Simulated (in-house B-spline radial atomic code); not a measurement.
Orbital energies and mean radii along the 66-electron series, configuration 1s2 2s2 2p6 3s2 3p6 3d10 4s2 4p6 4d10 4f14 5s2 5p1/2(2) 5p3/2(2). The effective charge is n√(-2ε), a non-relativistic measure. Computed with a B-spline radial code for spherical atoms: Dirac-Hartree-Fock, jj configuration that fills j = l - 1/2 first, finite nuclei.

For ions that NIST doesn't list, the configuration is carried over from the isoelectronic series.

```tsv
ion	Z	energy of 5s1/2 (Eh)	mean radius of 5s1/2 (bohr)	energy of 4d3/2 (Eh)	mean radius of 4d3/2 (bohr)	energy of 4f7/2 (Eh)	mean radius of 4f7/2 (bohr)	effective charge of 5s1/2
Th24+	90	-30.099	0.65888	-47.755	0.35958	-33.627	0.36211	38.794
Pa25+	91	?	?	?	?	?	?	?
U26+	92	-33.897	0.62965	-53.159	0.34673	-38.245	0.34686	41.168
Np27+	93	-35.881	0.61588	-55.965	0.34062	-40.649	0.33976	42.356
Pu28+	94	-37.921	0.60266	-58.84	0.33471	-43.116	0.33296	43.544
Am29+	95	-40.02	0.58991	-61.784	0.32898	-45.646	0.32647	44.732
Cm30+	96	-42.178	0.57762	-64.798	0.32344	-48.239	0.32024	45.923
Bk31+	97	?	?	?	?	?	?	?
Cf32+	98	-46.671	0.55432	-71.032	0.31287	-53.61	0.30853	48.307
Es33+	99	-49.009	0.54325	-74.254	0.30781	-56.389	0.30302	49.502
Fm34+	100	-51.409	0.53255	-77.545	0.30291	-59.23	0.29771	50.7
Md35+	101	-53.872	0.52218	-80.905	0.29816	-62.132	0.2926	51.9
No36+	102	-56.398	0.51214	-84.335	0.29353	-65.096	0.28768	53.103
Lr37+	103	-58.989	0.5024	-87.835	0.28904	-68.122	0.28293	54.309
Rf38+	104	-61.647	0.49295	-91.404	0.28468	-71.209	0.27835	55.519
Db39+	105	-64.372	0.48377	-95.044	0.28043	-74.357	0.27392	56.733
Sg40+	106	?	?	?	?	?	?	?
Bh41+	107	-70.028	0.46617	-102.53	0.27228	-80.836	0.2655	59.172
Hs42+	108	-72.962	0.45772	-106.38	0.26837	-84.167	0.26149	60.399
Mt43+	109	-75.966	0.4495	-110.3	0.26456	-87.558	0.25761	61.631
```

Problem. Fill in the row of Pa25+.

Solution. energy of 5s1/2 (Eh): -31.971; mean radius of 5s1/2 (bohr): 0.64395; energy of 4d3/2 (Eh): -50.422; mean radius of 4d3/2 (bohr): 0.35304; energy of 4f7/2 (Eh): -35.904; mean radius of 4f7/2 (bohr): 0.3543; effective charge of 5s1/2: 39.982.

Problem. Fill in the row of Bk31+.

Solution. energy of 5s1/2 (Eh): -44.395; mean radius of 5s1/2 (bohr): 0.56576; energy of 4d3/2 (Eh): -67.88; mean radius of 4d3/2 (bohr): 0.31807; energy of 4f7/2 (Eh): -50.893; mean radius of 4f7/2 (bohr): 0.31427; effective charge of 5s1/2: 47.114.

Problem. Fill in the row of Sg40+.

Solution. energy of 5s1/2 (Eh): -67.165; mean radius of 5s1/2 (bohr): 0.47484; energy of 4d3/2 (Eh): -98.753; mean radius of 4d3/2 (bohr): 0.2763; energy of 4f7/2 (Eh): -77.566; mean radius of 4f7/2 (bohr): 0.26964; effective charge of 5s1/2: 57.95.

Problem. How does the screening of 5s1/2 change?

Solution. Z less the effective charge goes from 51.21 at Z = 90 to 47.37 at Z = 109; as the effective charge is taken from the energy by the non-relativistic formula, relativistic binding enters this too.

Cost: 20 timed runs behind this needed 0.66 to 1.6 s of wall time each (median 1 s), on one thread (processor not recorded).
